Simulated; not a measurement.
Atom: lead atom, Pb, net charge 0, triplet state.

Property: ionisation energy (to the doublet state of charge +1; each state is the SCF solution reached for its spin), in eV. Correlated levels leave the core frozen; radicals and triplets are spin-unrestricted; no spin-orbit term is included. The frozen core is the preceding noble-gas configuration, with the filled d and f shells of earlier blocks. Elements after Kr use the def2 effective core potentials (scalar-relativistic). CBS marks a two-point X^-3 extrapolation of the correlation energy; Hartree-Fock from the larger set.

CCSD(T)/CBS(def2-TZVPPD,def2-QZVPPD) gives 6.92 eV.

Question: Another calculation gave 7.01 eV. Which level was it?
(A) wB97X-V/def2-TZVPD
(B) B3LYP/def2-TZVPD
(C) SVWN5/def2-TZVPD

Answer: B, B3LYP/def2-TZVPD. The others give 6.84 (wB97X-V), 7.16 (SVWN5) eV.
